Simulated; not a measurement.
Results of a calculation; reference values are marked as such.
He+, 1 electrons, occupied as 2s1 (not the ground configuration).

Level of theory: non-relativistic Kohn-Sham, revPBE, spin-polarised, spherical densities, point nucleus; open shells are filled with parallel spins first (a radial shooting solver on a logarithmic mesh with Libxc functionals).

Energy parts (hartree):
| part | energy |
|---|---|
| total | -0.52394 |
| kinetic | 0.51959 |
| electron-nucleus | -1.01931 |
| Hartree | 0.15617 |
| exchange-correlation | -0.18039 |

Orbitals (lengths in bohr, moments of r in powers of bohr):
| orbital | occ. | eigenvalue (hartree) | <1/r> |
|---|---|---|---|
| 1s up | 0 | -1.98226 | 2.144 |
| 2s up | 1 | -0.41543 | 0.5097 |
| 2p up | 0 | -0.38551 | 0.4787 |

The highest occupied level is 2s up at -11.304 eV. The configuration is held as typed, so some empty levels lie below it. Spin moment in Bohr magnetons: 1. Summed over all electrons, <r^2> = 9.704 bohr^2, which gives a Langevin (diamagnetic) susceptibility term of -7.69 x 10^-6 cm^3/mol. Virial ratio -V/T = 2.00837. The electron density at the nucleus is 0.3384 e/bohr^3.

Run time: the run behind this took 0.1 s on one thread (processor not recorded).
